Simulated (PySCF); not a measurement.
Isomers of C7H11N, one GFN2-xTB conformer each. Single-point energies are computed at PBE0/pcSseg-1 (PySCF, gas phase, no added dispersion term), electronic only.

| SMILES | GFN2-xTB relative energy (kJ/mol) |
| --- | --- |
| [C-]#[N+]C1CCCCC1 | 87.7 |
| C=C/C=N/C(C)=C\C | 153.5 |
| C=C/C=N/C1CCC1 | 135.7 |
| N#CC1CCCCC1 | 0.0 |
| [H]/N=C\[C@@H]1CCCC1=C | 82.7 |

Conformers: `[C-:1]#[N+:2][CH:3]1[CH2:4][CH2:5][CH2:6][CH2:7][CH2:8]1` with N2–C3–C4–C5 180°, C3–C4–C5–C6 58°, C4–C5–C6–C7 -58°, C5–C6–C7–C8 57°; `[CH2:1]=[CH:2]/[CH:3]=[N:4]/[C:5]([CH3:6])=[CH:7]\[CH3:8]` with C1–C2–C3–N4 3°, C3–N4–C5–C6 2°; `[CH2:1]=[CH:2]/[CH:3]=[N:4]/[CH:5]1[CH2:6][CH2:7][CH2:8]1` with C1–C2–C3–N4 179°, C3–N4–C5–C6 131°, N4–C5–C6–C7 128°, C5–C6–C7–C8 -12°, C6–C7–C8–C5 12°, N4–C5–C8–C7 -128°; `[N:1]#[C:2][CH:3]1[CH2:4][CH2:5][CH2:6][CH2:7][CH2:8]1` with C2–C3–C4–C5 66°, C3–C4–C5–C6 57°, C4–C5–C6–C7 -58°, C5–C6–C7–C8 58°; `[H]/[N:8]=[CH:7]\[C@H:6]1[C:2](=[CH2:1])[CH2:3][CH2:4][CH2:5]1` with C5–C6–C7–N8 -136°, C1–C2–C3–C4 165°, C2–C3–C4–C5 32°, C3–C4–C5–C6 -37°, C4–C5–C6–C7 -88°.

What does PBE0/pcSseg-1 give for the same structures?

```csv
SMILES,PBE0/pcSseg-1 E (Eh),PBE0/pcSseg-1 (kJ/mol),GFN2-xTB (kJ/mol),point group
N#CC1CCCCC1,-327.68154,0.0,0.0,Cs
[C-]#[N+]C1CCCCC1,-327.64959,83.9,87.7,Cs
[H]/N=C\[C@@H]1CCCC1=C,-327.64031,108.2,82.7,C1
C=C/C=N/C(C)=C\C,-327.62263,154.7,153.5,near Cs
C=C/C=N/C1CCC1,-327.61292,180.2,135.7,Cs
```

Both levels put the same isomer lowest; measured from each level's own lowest isomer, the values differ by up to 44.5 kJ/mol (C=C/C=N/C1CCC1: 135.7 against 180.2). As drawn, the lowest has a C≡N group, which the highest lacks; the highest has a four-membered ring, a C=N bond and a C=C bond outside aromatic rings, which the lowest lacks.

Which frontier levels, dipoles and rotational constants go with these structures?

```json
{"SMILES": "N#CC1CCCCC1", "HOMO (eV, PBE0/pcSseg-1)": "-8.81", "LUMO (eV)": "0.74", "dipole (D)": "3.97", "A, B, C (MHz)": "3041, 1816, 1607"}
{"SMILES": "[C-]#[N+]C1CCCCC1", "HOMO (eV, PBE0/pcSseg-1)": "-8.39", "LUMO (eV)": "0.89", "dipole (D)": "4.21", "A, B, C (MHz)": "4302, 1497, 1198"}
{"SMILES": "[H]/N=C\\[C@@H]1CCCC1=C", "HOMO (eV, PBE0/pcSseg-1)": "-6.93", "LUMO (eV)": "-0.28", "dipole (D)": "2.73", "A, B, C (MHz)": "2987, 1874, 1317"}
{"SMILES": "C=C/C=N/C(C)=C\\C", "HOMO (eV, PBE0/pcSseg-1)": "-6.25", "LUMO (eV)": "-1.67", "dipole (D)": "0.93", "A, B, C (MHz)": "3121, 1302, 929.8"}
{"SMILES": "C=C/C=N/C1CCC1", "HOMO (eV, PBE0/pcSseg-1)": "-7.21", "LUMO (eV)": "-1.13", "dipole (D)": "1.28", "A, B, C (MHz)": "8437, 836.8, 811.0"}
```

Cost: 5 timed runs behind this (PBE0/pcSseg-1 NMR shielding; inputs of 19 atoms) took 23 to 37 s of wall time each (median 30 s), on one thread of Arm Neoverse V1 or Arm Neoverse V2 (where recorded). Some hosts were shared, so the times are rough.
